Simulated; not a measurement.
One change: `OC#C[O][GaH2]` becomes `OC#[C][GeH3]`.

PBE0-D4/def2-TZVP geometries, multiplicity 1. Each molecule was computed in one conformer, which needn't be the lowest.

Scalar relativity is left out up to krypton.

```csv
property,`OC#C[O][GaH2]`
HOMO–LUMO gap (ωB97M-V/def2-TZVPP) / eV,8.28
HOMO–LUMO gap (PBE0/def2-TZVPP) / eV,4.37
LUMO energy (B3LYP/def2-TZVPP) / eV,-1.99
HOMO–LUMO gap (B3LYP/def2-TZVPP) / eV,3.88
zero-point energy (PBE0-D4/def2-TZVP) / kJ/mol,107.5
size of the dipole moment (ωB97M-V/def2-TZVPP) / D,2.25
```

Task: What does the change do to each property? (An estimate is asked.)

Result: Computed: 
| property | `OC#[C][GeH3]` | shift |
| --- | --- | --- |
| HOMO–LUMO gap (ωB97M-V/def2-TZVPP) / eV | 11.24 | 2.96 |
| HOMO–LUMO gap (PBE0/def2-TZVPP) / eV | 7.48 | 3.11 |
| LUMO energy (B3LYP/def2-TZVPP) / eV | -0.11 | 1.88 |
| HOMO–LUMO gap (B3LYP/def2-TZVPP) / eV | 6.85 | 2.97 |
| zero-point energy (PBE0-D4/def2-TZVP) / kJ/mol | 122.9 | 15.4 |
| size of the dipole moment (ωB97M-V/def2-TZVPP) / D | 1.89 | -0.36 |

With PBE0 the HOMO falls by 1.11 eV and the LUMO rises by 1.99 eV, so the gap widens by about 3.10 eV. PBE moves the HOMO by -1.07 eV and ωB97M-V by -1.12 eV. Dipoles are sizes alone; their direction can turn.

Positive LUMOs are unbound, so they and the gaps depend on the basis.

B3LYP here is the variant with VWN-RPA as its local correlation; programs differ in this.

Wall times of runs on species here (8 atoms): PBE0-D4/def2-TZVPP single point (2 runs), 2.6 to 3.2 s each; B97M-V/def2-TZVPP single point (2 runs), 7 to 9.5 s each; wB97M-V/def2-TZVPP single point (2 runs), 9.5 to 13 s each; PBE0-D4/def2-TZVP relaxation (2 runs), 25 to 91 s each; PBE0-D4/def2-TZVP vibrational analysis (2 runs), 1.9 to 2.1 min each. They ran on 2 to 4 threads of Arm Neoverse V2. The hosts were shared, so the times are rough. The program was a development build.
